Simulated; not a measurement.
Reaction (formal hydrolysis of a Ti–Cl bond): `[CH3][Ti]([Cl])([Cl])[Cl]` + H₂O → `[CH3][Ti]([OH])([Cl])[Cl]` + HCl

Computed with an electronic-structure code on PBE0-D4/def2-TZVP structures; ΔE is electronic, products minus reactants. CBS: MP2 limit from def2 TZ/QZ plus the TZ coupled-cluster correction, frozen cores. This one scheme is used for every species. Functionals use def2-TZVPP. HSE06 is defined as in plane-wave codes. For Ti outer-core shells are correlated without core-valence functions, which leaves a few kJ/mol of doubt a bond. Scalar relativity is left out up to krypton. One conformer a species, not always the lowest.

`[CH3][Ti]([Cl])([Cl])[Cl]`:

Cartesian coordinates in Å:
```
C -0.318 1.044 0.028
Ti 0.271 -0.889 -0.023
Cl 2.250 -0.850 -0.931
Cl 0.280 -1.530 2.057
Cl -1.224 -1.901 -1.239
H 0.399 1.610 0.629
H -0.343 1.426 -0.997
H -1.314 1.091 0.477
```

H₂O:

Z-matrix (Å, degrees):
```
O
H 1 0.960
H 1 0.960 2 105.1
```

`[CH3][Ti]([OH])([Cl])[Cl]`:

```xyz
9

C    -0.441    1.125   -0.574
Ti    0.506   -0.542    0.106
O    -0.602   -1.252    1.265
Cl    0.834   -1.811   -1.655
Cl    2.374    0.158    1.024
H    -0.635    1.789    0.274
H     0.197    1.625   -1.307
H    -1.386    0.826   -1.037
H    -0.847   -1.918    1.905
```

HCl:

Z-matrix (Å, degrees):
```
Cl
H 1 1.279
```

```csv
level,ΔE (kJ/mol)
BLYP-D4,19.1
BHLYP-D4,20.6
ωB97M-V,17.0
BLYP,15.6
HSE06,21.8
BHLYP,16.6
CCSD/def2-SVP,-1.3
MP2/def2-TZVPP,28.1
```

Task: What does CCSD(T)/CBS give? (Estimate.)

Result: The calculation gave: +24.9 kJ/mol. The listed levels differ from it by -5.8, -4.3, -7.9, -9.3, -3.1, -8.3, -26.2, 3.2 kJ/mol.

Largest T1 diagnostic among the species: 0.022, so the coupled-cluster value is less sure than usual.

The D4 term adds +3.2 kJ/mol with B3LYP and +1.7 kJ/mol with PBE0; it sums over pairs of atoms, weighted by their polarisabilities, and B3LYP, whose exchange is more repulsive, gets the larger term. At CCSD(T), def2-SVP lies −22.5 kJ/mol from the extrapolated value and def2-TZVPP −6.0 kJ/mol. Leaving LDA and LC-ωPBE aside and taking each functional with its dispersion term where it has one, the values, not all of them listed here, spread over 13.7 kJ/mol, from CAM-B3LYP-D4 to PBE-QIDH. LDA lies −4.2 kJ/mol from PBE without D4.

B3LYP here is the variant with VWN-RPA as its local correlation; programs differ in this.

CCSD(T)/CBS has its own doubt, a few kJ/mol and more with outer-core shells, so smaller differences from it don't rank the levels.

Wall times of runs on species here (2 to 9 atoms): BLYP-D4/def2-TZVPP single point (4 runs), 0.2 to 2.5 s each; BHLYP-D4/def2-TZVPP single point (4 runs), 0.25 to 4.7 s each; B3LYP-D4/def2-TZVPP single point (4 runs), 0.25 to 6.5 s each; B97M-V/def2-TZVPP single point (4 runs), 0.55 to 8.5 s each; PBE0-D4/def2-TZVP relaxation (4 runs), 0.65 to 29 s each; CCSD(T)/def2-TZVPP single point (4 runs), 0.25 s to 3.6 min each. They ran on 2 to 4 threads of AMD EPYC 7R43 or Intel Xeon Platinum 8488C (where recorded). Some hosts were shared with other jobs. The program was a development build.
